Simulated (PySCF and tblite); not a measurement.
The numbers below are computed, except where a source is named.
Dynamics report: rotation

System: C₇H₆FO (charge +1), numbered as in [H]/[O+:1]=[CH:2]\[c:3]1[cH:4][cH:5][c:6]([F:7])[cH:8][cH:9]1.

Motion: rotation about the C3–C2 bond (torsion C4–C3–C2–O1 from 0° to 180°, rising). Geometries: GFN2-xTB; energies: PBE0/pcSseg-1 + D3(BJ); zero-point and thermal terms from GFN2-xTB harmonic modes (soft modes blended into free rotors). Rates follow Eyring's equation with the number of equivalent paths and no tunnelling. Shieldings: GIAO at the same DFT level; methyl-like tops are averaged, other torsions stay as in the two minima; line shapes leave out couplings. Run with tblite and PySCF.

```json
{"point": "start", "symmetry": "Cs", "E(GFN2) kcal/mol": "0.0", "E(DFT) kcal/mol": "0.0", "ZPE change kcal/mol": "0.00", "lowest mode cm⁻¹": "81"}
{"point": "saddle", "symmetry": "Cs", "E(GFN2) kcal/mol": "18.4", "E(DFT) kcal/mol": "22.2", "ZPE change kcal/mol": "-1.02", "lowest mode cm⁻¹": "381i"}
{"point": "end", "symmetry": "Cs", "E(GFN2) kcal/mol": "0.0", "E(DFT) kcal/mol": "0.0", "ZPE change kcal/mol": "0.00", "lowest mode cm⁻¹": "82"}
```

```
Electronic barrier                                      : 22.2 kcal/mol
Barrier with zero-point energy                          : 21.1 kcal/mol
ΔH‡ (298 K)                                             : 20.9 kcal/mol
ΔS‡ (298 K, symmetry apart)                             : -1.1 cal/(mol K)
Paths                                                   : 2 equivalent paths
End point                                               : the same structure with atoms interchanged, or its mirror image
Mean lifetime of the start against this motion at 298 K : 5.1 min
Launched as `OMP_NUM_THREADS=1 python ens_run.py task.json out`
```

```json
{"T/K": "150", "ΔG‡ kcal/mol": "21.1", "k s⁻¹": "9.7×10⁻¹⁹"}
{"T/K": "200", "ΔG‡ kcal/mol": "21.2", "k s⁻¹": "6.2×10⁻¹¹"}
{"T/K": "250", "ΔG‡ kcal/mol": "21.2", "k s⁻¹": "3×10⁻⁶"}
{"T/K": "298", "ΔG‡ kcal/mol": "21.2", "k s⁻¹": "0.0033"}
{"T/K": "350", "ΔG‡ kcal/mol": "21.3", "k s⁻¹": "0.71"}
{"T/K": "400", "ΔG‡ kcal/mol": "21.4", "k s⁻¹": "34"}
{"T/K": "500", "ΔG‡ kcal/mol": "21.6", "k s⁻¹": "7820"}
```

ΔG and ΔG‡ leave out symmetry numbers and mirror images; rates count paths: 2 out.

Sites that the motion interchanges:

```
nucleus     site    ppm          scale
    ¹³C       C4  141.4  δ against TMS
    ¹³C       C9  159.1  δ against TMS
     ¹H  H on C4   8.54  δ against TMS
     ¹H  H on C9   8.74  δ against TMS
```

```csv
nucleus,sites,¹H MHz,spread Hz,coalescence K,k there s⁻¹
¹³C,C4 / C9,100,444,456,986
¹³C,C4 / C9,250,1109,475,2470
¹³C,C4 / C9,900,3993,503,8900
¹H,H on C4 / H on C9,100,20,403,43
¹H,H on C4 / H on C9,250,50,418,109
¹H,H on C4 / H on C9,900,178,440,395
```

Coalescence temperatures outside 150 to 500 K extrapolate the thermal terms and ignore freezing or boiling of a solvent. The ion is treated without a counter-ion.
